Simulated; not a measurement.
C3H5N3, SMILES C(/N=C\CN)#N.

Coordinates come from a B3LYP-D3(BJ)/def2-SVP optimisation. The structure was generated by enumeration; whether it is a known compound was not checked. Other conformers were not sampled.

Two levels are set side by side: PBE/def2-SVPD and PBE0/def2-SVPD. Energy differences of separate SCF runs at the same geometry; the states with an electron removed or added have multiplicity 2 and 2. Differences are taken from unrounded values.

```
quantity                           PBE0
---------------------------------  ----
vertical ionisation energy (eV)    9.70
vertical electron affinity (eV)    0.30
vertical singlet–triplet gap (eV)  3.37
```

What does PBE give, and how far is it from PBE0? (The exact figures need the calculation; the answer reports its results.)


| quantity | PBE | PBE minus PBE0 |
|---|---|---|
| vertical ionisation energy (eV) | 9.25 | -0.45 |
| vertical electron affinity (eV) | 0.27 | -0.03 |
| vertical singlet–triplet gap (eV) | 3.08 | -0.28 |
